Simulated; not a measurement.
Results of a calculation; reference values are marked as such.
The nuclear charge of the polonium ion Po+ is varied continuously with 83 electrons held in [Hg] 6p3. Code: a radial shooting solver on a logarithmic mesh with Libxc functionals. Model: Dirac Kohn-Sham, LDA (Slater exchange, Perdew-Wang correlation), spin-unpolarised, spherical densities, point nucleus; open shells fill j = l - 1/2 first. By the Hellmann-Feynman theorem dE/dZ = E(electron-nucleus)/Z, the electronic potential at the nucleus.

| Z | E (hartree) | E(electron-nucleus)/Z (hartree) | HOMO | e(HOMO) (eV) | <r> HOMO (bohr) |
|---|---|---|---|---|---|
| 83 | -21569.9993 | -659.156 | 6p3/2 | -3.894 | 3.238 |
| 83.5 | -21901.2137 | -665.706 | 6p3/2 | -7.738 | 2.941 |
| 84 | -22235.7106 | -672.287 | 6p3/2 | -12.063 | 2.731 |
| 84.5 | -22573.5062 | -678.902 | 6p3/2 | -16.800 | 2.569 |
| 85 | -22914.6184 | -685.553 | 6p3/2 | -21.908 | 2.436 |

The central difference of E at Z = 84 is -672.293 hartree, to compare with the third column; the second derivative is -13.2 hartree.

Time and hardware: 5 timed runs behind this needed 0.25 to 0.26 s of wall time each (median 0.26 s), on one thread (processor not recorded).
